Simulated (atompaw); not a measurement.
Building the PAW (atompaw) potential for zirconium (Zr) (PBE, scalar-relativistic).

The input file (atompaw 4.2.0.5):

```
Zr 40
GGA-PBE scalarrelativistic loggrid 1500 logderivrange -3 5 201
5 5 4 0 0 0
5 0 0.5
5 1 0
4 2 2
0 0 0
c
c
c
c
v
c
c
c
v
c
v
2
3.00 2.95 2.95 2.80
y
4.25
n
y
0.2
n
y
3.1
n
custom rrkj gramschmidtortho sinc
bessel
3.00
2.90
3.00
3.00
3.00
3.00
PWSCFOUT
UPFDX 0.0125d0 UPFXMIN -7.d0 UPFZMESH 40.d0
END
```

Command:

```bash
atompaw < Zr.input > Zr.log
```

Output (summary file):

```
Completed calculations for Zr (AE)

 Exchange-correlation type: GGA, Perdew-Burke-Ernzerhof

 Radial integration grid is logarithmic
 r0 =   2.1400192E-04 h =   8.5600766E-03   n =      1500 rmax =   8.0000000E+01

 Scalar relativistic calculation

 AEatom converged in  27 iterations
   nz     =  40.00
   delta  =       3.933867018606E-17

 All Electron Orbital energies:
  n  l      occupancy      energy
  1  0      2.0000000E+00 -1.3109015E+03
  2  0      2.0000000E+00 -1.8230036E+02
  3  0      2.0000000E+00 -3.0520527E+01
  4  0      2.0000000E+00 -4.7738435E+00
  5  0      5.0000000E-01 -9.4933385E-01
  2  1      6.0000000E+00 -1.6264813E+02
  3  1      6.0000000E+00 -2.4117756E+01
  4  1      6.0000000E+00 -3.1533920E+00
  5  1      0.0000000E+00 -6.5400475E-01
  3  2      1.0000000E+01 -1.3610571E+01
  4  2      2.0000000E+00 -9.9458651E-01

 Total energy
   Total                    :    -7196.11786531542657

 ---
 Completed calculations for Zr (SC)

 Exchange-correlation type: GGA, Perdew-Burke-Ernzerhof

 Radial integration grid is logarithmic
 r0 =   2.1400192E-04 h =   8.5600766E-03   n =      1500 rmax =   8.0000000E+01

 Scalar relativistic calculation

 SCatom converged in   2 iterations
   nz     =  40.00
   delta  =       7.885869450430E-18

 Valence Electron Orbital energies:
  n  l      occupancy      energy
   5  0      5.0000000E-01 -9.4933385E-01
   5  1      0.0000000E+00 -6.5400475E-01
   4  2      2.0000000E+00 -9.9458651E-01

 Total energy
   Total                    :    -7196.11786531192774
   Valence                  :     -229.64367465272969

 PAW parameters:
       lmax =            2
         rc =    3.0145451773161365
        irc =         1117
   rc_shape =    2.9633713398897297
    rc_vloc =    2.9633713398897297
    rc_core =    2.8150029809591417
   Vloc: truncated form - Vps(r)=A.sin(qr)/r for r<rc
   Projector type: RRKJ pseudization + Gram-Schmidt ortho.
   Sinc^2 compensation charge shape zeroed at   2.9634E+00

 Number of basis functions     6
 No.   n  nodes  l      Energy         Cp coeff         Occ
  1    5    4    0   -0.9493338E+00  0.1000000E+01  0.5000000E+00
  2  999    5    0    0.4250000E+01  0.2245472E+01  0.0000000E+00
  3    5    3    1   -0.6540048E+00  0.1000000E+01  0.0000000E+00
  4  999    4    1    0.2000000E+00  0.2437698E-01  0.0000000E+00
  5    4    1    2   -0.9945865E+00  0.1000000E+01  0.2000000E+01
  6  999    2    2    0.3100000E+01  0.1981051E-01  0.0000000E+00

 Eigenvalues of overlap operator (in the basis of projectors):
    1        6.39488047E-02
    2        7.12996366E-01
    3        1.30525571E+00
    4        6.84178964E+00
    5        4.34283003E+01
    6        1.66897125E+03

 Orbital leakage outside PAW augmentation regions
   orb  is_core?  %out_of_sphere
   1 0    T           0.00
   2 0    T           0.00
   3 0    T           0.00
   4 0    T           0.12
   5 0    F          57.65
   2 1    T          -0.00
   3 1    T           0.00
   4 1    T           0.65
   5 1    F          78.23
   3 2    T           0.00
   4 2    F          14.41

 Summary of PAW energies
   Total valence energy     :   -229.64367875607024
   Smooth energy            :      5.07640370201092
   One center               :   -234.72008245808115
   Smooth kinetic           :      2.71556145036805
   Vloc energy              :      0.62597560479909
   Smooth exch-corr         :     -1.59134336064077
   One-center xc            :   -225.71359246362201
```

The run took about 5.6 s on one core of a shared server CPU.
